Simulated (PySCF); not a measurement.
# Ionisation energy of Am(58+) by level of theory

Am(58+) [Kr] 4d1 [4d3/2^1, M_J = 3/2] → Am(59+) [Kr], as a difference of total energies. Calculation: PySCF 2.14, in an uncontracted even-tempered set (16 s from 9.9 bohr⁻², ratio 2.8; 14 p from 13 bohr⁻², ratio 2.8; 9 d from 13 bohr⁻², ratio 2.8; 3 f from 46 bohr⁻², ratio 3); the two-component X2C-1e Hamiltonian. Correlated levels: [Ar] 3d10 frozen; the 90 highest virtual spinors dropped. "Screened" scales the spin-orbit matrix elements by Boettger's factors to mimic the two-electron term; Breit and QED terms are absent.

| method | ionisation energy (eV) |
| --- | --- |
| GHF (spin-free) | 3598.5 |
| GMP2 (spin-free) | 3598.2 |
| GHF (screened spin-orbit) | 3641.0 |
| GMP2 (screened spin-orbit) | 3640.9 |

Breit and QED terms and the two-electron picture change are absent.

The spin-free rows lack the spin-orbit shift.

For comparison: 3641 ± 6 eV (theoretical estimate listed by NIST; NIST Atomic Spectra Database, ionization energies).
